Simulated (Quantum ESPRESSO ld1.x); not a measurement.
Results of a calculation; reference values are marked as such.
U63+, 29 electrons, occupied as [Ar] 3d10 4s1 (the NIST ground configuration). Code: ld1.x of Quantum ESPRESSO 7.5. Model: scalar-relativistic Kohn-Sham, LDA (Slater exchange, Perdew-Zunger correlation), spin-polarised, spherical densities, point nucleus; open shells are filled with parallel spins first.

Normalised radial functions P(r) = r R(r), r in bohr:

```
   r/bohr * 4s up (the largest magnitude, 2.05, reaches the edge; | marks zero)
 0.001244                             |    *
 0.001768                             |     *
 0.002514                             |      *
 0.003575                             |       *
 0.005083                             |        *
 0.007228                             |       *
  0.01028                             |     *
  0.01461                             |*
  0.02078                       *     |
  0.02955                 *           |
  0.04201                 *           |
  0.05974                          *  |
  0.08494                             |            *
   0.1208                             |                 *
   0.1717                           * |
   0.2442  *                          |
   0.3472    *                        |
   0.4937                     *       |
    0.702                            *|
```

4s up: eigenvalue -4587.8 eV, 3 radial nodes at r = 0.0154, 0.0637, 0.168 bohr, <r> = 0.284 bohr, 90 % of the charge inside 0.401 bohr.

Timing: the calculation behind this took 0.63 s (wall time) on one thread (processor not recorded).
